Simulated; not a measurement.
Two structures, one formula

Two relaxed structures of CH4B2O, singlet (PBE0-D4/def2-TZVP; forces vanish, vibrations not checked).

A:

```json
{"atom": "C1", "x (Å)": "1.3439", "y (Å)": "-1.3632", "z (Å)": "-0.1820"}
{"atom": "B2", "x (Å)": "-0.8994", "y (Å)": "0.6389", "z (Å)": "0.2235"}
{"atom": "B3", "x (Å)": "0.3495", "y (Å)": "-0.4102", "z (Å)": "-0.0281"}
{"atom": "O4", "x (Å)": "-0.8822", "y (Å)": "1.8958", "z (Å)": "-0.2841"}
{"atom": "H5", "x (Å)": "-1.6673", "y (Å)": "2.4034", "z (Å)": "-0.0651"}
{"atom": "H6", "x (Å)": "1.2687", "y (Å)": "-2.3560", "z (Å)": "0.2541"}
{"atom": "H7", "x (Å)": "2.2557", "y (Å)": "-1.1817", "z (Å)": "-0.7438"}
{"atom": "H8", "x (Å)": "-1.8431", "y (Å)": "0.2656", "z (Å)": "0.8759"}
```

B:

C1  (0.118, 0.876, -0.592)
B2  (-0.506, -0.155, 0.375)
B3  (0.204, -1.651, 0.662)
O4  (0.716, -2.722, 0.863)
H5  (-0.590, 1.594, -1.008)
H6  (0.763, 0.472, -1.374)
H7  (0.781, 1.463, 0.072)
H8  (-1.486, 0.123, 1.002)
(Å)

Program: an electronic-structure code. Basis: def2-TZVPP. Cores are frozen in the correlated methods. B3LYP uses VWN-RPA correlation.

(1) Which structure is lower at CCSD(T), and by how much? (Judge from chemistry; the value comes from the calculation.)

No T1 diagnostic of these runs exceeds 0.017. The restricted Hartree–Fock reference is unstable towards an unrestricted one at one or more of these structures.

Answers

(1) By the calculation: B, by 35.38 kcal/mol (electronic energy, against the other). By their contacts, A is CH₄B₂O ([CH2][B][BH][OH]) and B is CH₄B₂O ([CH3][BH][B][O]).

All methods give the same order:

```json
{"method": "PBE-D4", "E(B) − E(A) (kcal/mol)": "-33.16"}
{"method": "r2SCAN-D4", "E(B) − E(A) (kcal/mol)": "-33.48"}
{"method": "PBE0-D4", "E(B) − E(A) (kcal/mol)": "-33.58"}
{"method": "B3LYP-D4", "E(B) − E(A) (kcal/mol)": "-33.63"}
{"method": "wB97M-V", "E(B) − E(A) (kcal/mol)": "-34.68"}
{"method": "HF", "E(B) − E(A) (kcal/mol)": "-34.26"}
{"method": "MP2", "E(B) − E(A) (kcal/mol)": "-38.55"}
{"method": "CCSD", "E(B) − E(A) (kcal/mol)": "-35.17"}
{"method": "CCSD(T)", "E(B) − E(A) (kcal/mol)": "-35.38"}
```

Labels in which every atom is bracketed show which atoms are joined, not bond orders.

For scale, one of the runs: CCSD(T)/def2-TZVPP, 180 basis functions, launched by `dft run in.yaml --threads 2 --pin off --events-out ev --progress --plain --max-ram 4352MiB`. The run took 22 s on 2 CPU threads of an Intel Xeon (shared host), with 1.8 GiB of host memory at its peak.
